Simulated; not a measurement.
Values are calculated unless marked as measured or tabulated.
All-electron atom: Lv in [Rn] 5f14 6d9 7s2 7p5 (a chosen configuration; the ground configuration is not known). Code: a radial shooting solver on a logarithmic mesh with Libxc functionals. Model: Dirac Kohn-Sham, RPBE, spin-unpolarised, spherical densities, point nucleus; open shells fill j = l - 1/2 first. Some entries of the table are withheld. Estimate them.

orbital  occ.  eigenvalue (eV)  <r> (bohr)  <1/r> (bohr^-1)
1s1/2       2        -213595.8    0.009004            215.8
2s1/2       2        -44248.46     0.03702            58.54
2p1/2       2        -42840.34     0.02852            57.90
2p3/2       4        -29390.50     0.04282            29.99
3s1/2       2              (1)     0.09916            19.98
3p1/2       2        -11343.46     0.09170            19.71
3p3/2       4        -8065.432      0.1172            12.28
3d3/2       4        -7256.418     0.09967            12.18
3d5/2       6        -6730.544      0.1064            11.21
4s1/2       2        -3484.621      0.2132            8.351
4p1/2       2              (2)      0.2092              (3)
4p3/2       4              (4)      0.2553              (5)
4d3/2       4        -1857.961         (6)            5.502
4d5/2       6        -1713.641         (7)            5.152
4f5/2       6        -1194.326      0.2369            4.944
4f7/2       8        -1151.370      0.2424            4.815
5s1/2       2        -945.9589      0.4197            3.831
5p1/2       2        -820.0110      0.4265            3.692
5p3/2       4        -542.3881      0.5148            2.728
5d3/2       4        -372.2938      0.5399            2.530
5d5/2       6        -334.5752      0.5648            2.386
6s1/2       2              (8)      0.8378            1.730
6p1/2       2        -148.1461      0.8878            1.608
5f5/2       6        -131.5018      0.6347            2.044
5f7/2       8        -122.9863      0.6494            1.991
6p3/2       4         -84.3730       1.104            1.201
6d3/2       4         -31.5645       1.346           0.9697
6d5/2       5         -25.8390       1.434           0.9036
7s1/2       2         -23.0325       1.919           0.6874
7p1/2       2         -11.6325         (9)           0.5735
7p3/2       3          -4.4569        (10)           0.3911

Answer. 
(1) 3s1/2 eigenvalue (eV): -11951.12
(2) 4p1/2 eigenvalue (eV): -3200.316
(3) 4p1/2 <1/r> (bohr^-1): 8.175
(4) 4p3/2 eigenvalue (eV): -2254.852
(5) 4p3/2 <1/r> (bohr^-1): 5.670
(6) 4d3/2 <r> (bohr): 0.2463
(7) 4d5/2 <r> (bohr): 0.2580
(8) 6s1/2 eigenvalue (eV): -195.1450
(9) 7p1/2 <r> (bohr): 2.270
(10) 7p3/2 <r> (bohr): 3.233

Time and hardware: the calculation behind this needed 0.23 s on one thread (processor not recorded).
